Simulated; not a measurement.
Reactions of `O[Si]O[SiH3]`.

Gas-phase electronic energies from the program, PBE0-D4/def2-TZVP geometries. CCSD(T)/CBS is the MP2 limit (def2-TZVPP, def2-QZVPP) plus CCSD(T) − MP2 in def2-TZVPP, frozen cores. This one scheme is used for every species. Functionals use def2-TZVPP. def2 core potentials past Kr. For Br, In, Se outer-core shells are correlated without core-valence functions, which leaves a few kJ/mol of doubt a bond. Scalar relativity is left out up to krypton. Each species was taken in one conformer, which may not be the lowest.

```
                                                                       reaction  CCSD(T)/CBS(def2) (eV)
                        `O[Si]O[SiH3]` + `OC(O)=S` → `O[Si]O` + `OC(=S)O[SiH3]`                       ?
   `O[Si]O[SiH3]` + `[OH][In]([OH])[SH]` → `[OH][In]([SH])[O][SiH3]` + `O[Si]O`                   -0.10
                `O[Si]O[SiH3]` + `OC([SiH3])S` → `[SiH3]OC([SiH3])S` + `O[Si]O`                   -0.04
                `O[Si]O[SiH3]` + `CC(C)[SiH3]` → `CC(C)[Si]O` + `[SiH3]O[SiH3]`                    0.71
              `O[Si]O[SiH3]` + `OC([SiH3])Br` → `O[Si]Br` + `OC([SiH3])O[SiH3]`                    0.44
                                `O[Si]O[SiH3]` + `OBS` → `[SiH3]OBS` + `O[Si]O`                    0.13
`O[Si]O[SiH3]` + `O[Si](F)(Cl)O[SiH3]` → `F[Si](Cl)(O[SiH3])O[SiH3]` + `O[Si]O`                       ?
                   `O[Si]O[SiH3]` + `CBC=[Se]` → `[SiH]O[SiH3]` + `CB(O)C=[Se]`                    0.24
                            `O[Si]O[SiH3]` + `C#CNC` → `C#CN[SiH3]` + `CO[Si]O`                    0.77
                           `O[Si]O[SiH3]` + `OCBF` → `O[SiH]` + `OCB(F)O[SiH3]`                       ?
```

Task: Fill in the missing values. (Best estimate.)

Result: the program gave: `O[Si]O[SiH3]` + `OC(O)=S` → `O[Si]O` + `OC(=S)O[SiH3]`: +0.01 eV; `O[Si]O[SiH3]` + `O[Si](F)(Cl)O[SiH3]` → `F[Si](Cl)(O[SiH3])O[SiH3]` + `O[Si]O`: -0.11 eV; `O[Si]O[SiH3]` + `OCBF` → `O[SiH]` + `OCB(F)O[SiH3]`: +0.26 eV.

Largest T1 diagnostic: 0.018, for `CBC=[Se]`.

Wall times of runs on species here (4 to 14 atoms): PBE0-D4/def2-TZVPP single point (27 runs), 0.3 to 11 s each on 2 to 4 threads, plus one NVIDIA H100 GPU for 2 of the runs; MP2/def2-QZVPP single point (23 runs), 2.7 to 44 s each on 2 to 4 threads, plus one NVIDIA H100 GPU for 2 of the runs; PBE0-D4/def2-TZVP relaxation (27 runs), 2.1 s to 4.3 min each on 2 to 4 threads, plus one NVIDIA H100 GPU for 2 of the runs; PBE0-D4/def2-TZVP vibrational analysis (19 runs), 6 s to 3.2 min each on 2 to 4 threads. They ran on various AMD EPYC, Arm Neoverse and Intel Xeon processors (where recorded). Some hosts and some GPUs were shared with other jobs. The program was a development build.
